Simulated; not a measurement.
Calculated with an electronic-structure code (gas phase, PBE0-D4/def2-TZVP geometries, no zero-point term in ΔE). CCSD(T)/CBS is the MP2 limit (def2-TZVPP, def2-QZVPP) plus CCSD(T) − MP2 in def2-TZVPP, frozen cores. Functionals use def2-TZVPP. For Ge outer-core shells are correlated without core-valence functions, which leaves a few kJ/mol of doubt a bond. Scalar relativity is left out up to krypton. One conformer a species, not always the lowest.

Consider the substitution at a C–C bond: `CCCCF` + `Cl[SiH2][NH][GeH3]` → `CC[N]([GeH3])[SiH2]Cl` + `CCF`.

CCSD(T)/CBS gives +0.30 eV.

Problem. Another level gave +0.27 eV. Which?
A. BHLYP/def2-TZVPP
B. ωB97M-V/def2-TZVPP
C. revPBE-D4/def2-TZVPP
D. LDA (SPW92)/def2-TZVPP

Solution. D. LDA (SPW92) 0.27, ωB97M-V 0.31, BHLYP 0.39, revPBE-D4 0.23 eV.

Largest T1 diagnostic among the species: 0.011.

Leaving LDA and LC-ωPBE aside and taking each functional with its dispersion term where it has one, the values, not all of them listed here, spread over 0.12 eV, from BLYP-D4 to PBE-QIDH. LDA lies −0.06 eV from PBE without D4. From BLYP to BHLYP (50 % exact exchange), in def2-TZVPP and without D4, ΔE moves by +0.03 eV.

CCSD(T)/CBS has its own doubt, a few kJ/mol and more with outer-core shells, so smaller differences from it don't rank the levels.

Wall times of runs on species here: PBE0-D4/def2-TZVP vibrational analysis (4 runs), 30 s to 3.5 min each. They ran on 2 to 4 threads of Arm Neoverse V1 (where recorded), plus one NVIDIA H100 GPU for one of the runs. Some shared hosts and GPUs; development build.
